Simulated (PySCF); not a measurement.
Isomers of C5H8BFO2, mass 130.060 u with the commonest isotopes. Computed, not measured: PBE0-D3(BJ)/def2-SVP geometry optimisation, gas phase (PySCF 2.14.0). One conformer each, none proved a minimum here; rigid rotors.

Problem. Order these by rotational constant C, smallest first.
A. `[CH3:1][CH2:2][B@@H-:3]1[O:4][C:5]([F:6])=[CH:7][CH:8]=[O+:9]1` with C1–C2–B3–O4 59°
B. `[CH2:1]=[C:2](/[CH:3]=[CH:4]\[F:5])[CH2:6][B:7]([OH:8])[OH:9]` with C1–C2–C3–C4 178°, C1–C2–C6–B7 100°, C2–C6–B7–O8 83°, C6–B7–O8–H 2°, C6–B7–O9–H 178°
C. `[F:1][C@@H:2]1[CH2:3][C@@H:4]1[B:5]1[O:6][CH2:7][CH2:8][O:9]1` with C3–C4–B5–O6 -16°
D. `[OH:1][B:2]([OH:3])[C:4]1=[CH:5][C@@H:6]([F:7])[CH2:8][CH2:9]1` with H–O1–B2–O3 0°, O1–B2–O3–H 177°, C4–C5–C6–F7 -136°, C5–C6–C8–C9 23°, C6–C8–C9–C4 -23°, B2–C4–C9–C8 -168°
E. `[CH2:1]=[CH:2][C@@H:3]1[CH2:4][O:5][BH:6][O:7][C@@H:8]1[F:9]` with C1–C2–C3–C4 -112°, C2–C3–C4–O5 -174°, C3–C4–O5–B6 24°, C4–O5–B6–O7 0°, O5–B6–O7–C8 5°

Solution. D (749.7 MHz), B (915.5 MHz), C (983.0 MHz), E (1080 MHz), A (1104 MHz).

Problem. Order these by radius of gyration √(Σ m r²/M), largest first.
A. `[OH:1][B:2]([OH:3])[C@:4]12[CH2:5][C@:6]([F:7])([CH2:8]1)[CH2:9]2` with H–O1–B2–O3 0°, O1–B2–O3–H 0°, O1–B2–C4–C5 -65°
B. `[CH2:1]=[C:2](/[CH:3]=[CH:4]\[F:5])[CH2:6][B:7]([OH:8])[OH:9]` with C1–C2–C3–C4 178°, C1–C2–C6–B7 100°, C2–C6–B7–O8 83°, C6–B7–O8–H 2°, C6–B7–O9–H 178°
C. `[OH:1][B:2]([OH:3])[C:4]1=[CH:5][C@@H:6]([F:7])[CH2:8][CH2:9]1` with H–O1–B2–O3 0°, O1–B2–O3–H 177°, C4–C5–C6–F7 -136°, C5–C6–C8–C9 23°, C6–C8–C9–C4 -23°, B2–C4–C9–C8 -168°
D. `[F:1][C@@H:2]1[CH2:3][C@@H:4]1[B:5]1[O:6][CH2:7][CH2:8][O:9]1` with C3–C4–B5–O6 -16°
E. `[CH3:1][CH2:2][B@@H-:3]1[O:4][C:5]([F:6])=[CH:7][CH:8]=[O+:9]1` with C1–C2–B3–O4 59°

Solution. C (2.295 Å), A (2.144 Å), B (2.119 Å), D (2.088 Å), E (1.995 Å).

Problem. Order these by out-of-plane moment Σ m c² = (Ia + Ib − Ic)/2, largest first.
A. `[OH:1][B:2]([OH:3])[C@:4]12[CH2:5][C@:6]([F:7])([CH2:8]1)[CH2:9]2` with H–O1–B2–O3 0°, O1–B2–O3–H 0°, O1–B2–C4–C5 -65°
B. `[CH3:1][CH2:2][B@@H-:3]1[O:4][C:5]([F:6])=[CH:7][CH:8]=[O+:9]1` with C1–C2–B3–O4 59°
C. `[F:1][C@@H:2]1[CH2:3][C@@H:4]1[B:5]1[O:6][CH2:7][CH2:8][O:9]1` with C3–C4–B5–O6 -16°
D. `[CH2:1]=[CH:2][C@@H:3]1[CH2:4][O:5][BH:6][O:7][C@@H:8]1[F:9]` with C1–C2–C3–C4 -112°, C2–C3–C4–O5 -174°, C3–C4–O5–B6 24°, C4–O5–B6–O7 0°, O5–B6–O7–C8 5°
E. `[F:1][C@@H:2]1[CH2:3][O:4][B:5]([CH:6]2[CH2:7][CH2:8]2)[O:9]1` with O4–B5–C6–C7 -143°, F1–C2–C3–O4 -102°, C2–C3–O4–B5 -10°, C3–O4–B5–C6 -178°, B5–C6–C7–C8 -108°
F. `[OH:1][B:2]([OH:3])[C:4]1=[CH:5][C@@H:6]([F:7])[CH2:8][CH2:9]1` with H–O1–B2–O3 0°, O1–B2–O3–H 177°, C4–C5–C6–F7 -136°, C5–C6–C8–C9 23°, C6–C8–C9–C4 -23°, B2–C4–C9–C8 -168°
G. `[CH2:1]=[C:2](/[CH:3]=[CH:4]\[F:5])[CH2:6][B:7]([OH:8])[OH:9]` with C1–C2–C3–C4 178°, C1–C2–C6–B7 100°, C2–C6–B7–O8 83°, C6–B7–O8–H 2°, C6–B7–O9–H 178°

Solution. B (59.93 u·Å²), C (52.95 u·Å²), D (47.43 u·Å²), A (40.43 u·Å²), E (36.50 u·Å²), G (31.75 u·Å²), F (10.86 u·Å²).

```tsv
SMILES	point group	Ia (u·Å²)	Ib (u·Å²)	Ic (u·Å²)	κ	μa (D)	μb (D)	μc (D)
CC[B@@H-]1OC(F)=CC=[O+]1	C1	208.06	369.66	457.85	-0.60	2.08	1.94	1.96
F[C@@H]1C[C@@H]1B1OCCO1	C1	144.51	475.54	514.14	-0.94	1.39	0.58	0.52
OB(O)C1=C[C@@H](F)CC1	C1	146.30	549.53	674.11	-0.87	1.13	0.22	0.66
C=C(/C=C\F)CB(O)O	C1	260.56	354.99	552.04	-0.01	1.64	0.06	0.73
OB(O)[C@]12C[C@](F)(C1)C2	near Cs	130.39	507.80	557.32	-0.94	4.62	0.09	0.04
C=C[C@@H]1COBO[C@@H]1F	C1	181.11	381.73	467.98	-0.71	2.70	0.64	0.54
F[C@@H]1COB(C2CC2)O1	C1	144.42	474.11	545.53	-0.89	0.45	0.88	1.16
```

Run times: 7 timed runs behind this (PBE0-D3(BJ)/def2-SVP geometry optimisation; inputs of 17 atoms) took 61 s to 2.9 min of wall time each (median 2.1 min), on one thread of Arm Neoverse V1 or Arm Neoverse V2. The hosts were shared, so the times are rough.
